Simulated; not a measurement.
The same ligand exchange along the group B, Al, Ga, In.

Calculated with an electronic-structure code (gas phase, PBE0-D4/def2-TZVP geometries, no zero-point term in ΔE). CCSD(T)/CBS is the MP2 limit (def2-TZVPP, def2-QZVPP) plus CCSD(T) − MP2 in def2-TZVPP, frozen cores. This one scheme is used for every species. DFT in def2-TZVPP. Elements past krypton have def2 core potentials. For Ga, I, In outer-core shells are correlated without core-valence functions, which leaves a few kJ/mol of doubt a bond. Scalar relativity is left out up to krypton.

```csv
reaction,B2PLYP (kcal/mol),ωB97M-V (kcal/mol),CCSD(T)/CBS(def2) (kcal/mol)
`CB(F)I` + H–F → `CB(F)F` + HI,-23.9,-23.6,-20.8
`[CH3][Al]([F])[I]` + H–F → `[CH3][Al]([F])[F]` + HI,-9.9,-8.7,-7.0
`[CH3][Ga]([F])[I]` + H–F → `[CH3][Ga]([F])[F]` + HI,8.6,9.3,11.7
`[CH3][In]([F])[I]` + H–F → `[CH3][In]([F])[F]` + HI,19.2,19.4,22.0
```

Largest T1 diagnostic: 0.016, for `[CH3][In]([F])[F]`.

Wall-clock times of runs on species here: PBE0-D4/def2-TZVP vibrational analysis (10 runs), 1.2 s to 2.4 min each. They ran on 2 to 4 threads of AMD EPYC 7B13 or Arm Neoverse V1 (where recorded). Some shared hosts; development build.
